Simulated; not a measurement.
Reaction (redistribution): `[NH2][GaH][CH2]F` + `[OH][GaH][OH]` → `[NH2][GaH2]` + `[OH][Ga]([OH])[CH2]F`

Computed with an electronic-structure code on PBE0-D4/def2-TZVP structures; ΔE is electronic, products minus reactants. CCSD(T)/CBS is the MP2 limit (def2-TZVPP, def2-QZVPP) plus CCSD(T) − MP2 in def2-TZVPP, frozen cores. DFT in def2-TZVPP. B3LYP here is the variant with VWN-RPA as its local correlation; programs differ in this. For Ga outer-core shells are correlated without core-valence functions, which leaves a few kJ/mol of doubt a bond. Scalar relativity is left out up to krypton. Each species was taken in one conformer, which may not be the lowest.

```json
{"level": "r2SCAN-D4", "ΔE (kcal/mol)": "-0.9"}
{"level": "B3LYP-D4", "ΔE (kcal/mol)": "-0.9"}
{"level": "B3LYP", "ΔE (kcal/mol)": "-0.8"}
{"level": "HF/def2-TZVPP", "ΔE (kcal/mol)": "-0.8"}
{"level": "MP2/def2-TZVPP", "ΔE (kcal/mol)": "-0.8"}
{"level": "HF/def2-QZVPP", "ΔE (kcal/mol)": "-0.6"}
{"level": "HF/CBS(def2)", "ΔE (kcal/mol)": "-0.6"}
{"level": "MP2/CBS(def2)", "ΔE (kcal/mol)": "-0.4"}
```

Task: What does CCSD(T)/CBS give? (An estimate is asked.)

Result: Computed: -0.5 kcal/mol. The listed levels differ from it by -0.4, -0.4, -0.3, -0.3, -0.3, -0.1, -0.1, 0.1 kcal/mol.

Largest T1 diagnostic among the species: 0.015.

CCSD(T)/CBS has its own doubt, a few kJ/mol and more with outer-core shells, so smaller differences from it don't rank the levels.

Wall-clock times of runs on species here (6 to 9 atoms): PBE0-D4/def2-TZVPP single point (4 runs), 0.45 to 2.4 s each; r2SCAN-D4/def2-TZVPP single point (4 runs), 0.7 to 3.8 s each; PBE0-D4/def2-TZVP vibrational analysis (2 runs), 11 to 31 s each; CCSD(T)/def2-TZVPP single point (4 runs), 2.7 s to 2.6 min each. They ran on 4 threads of various AMD EPYC and Arm Neoverse processors. The hosts were shared, so the times are rough. The program was a development build.
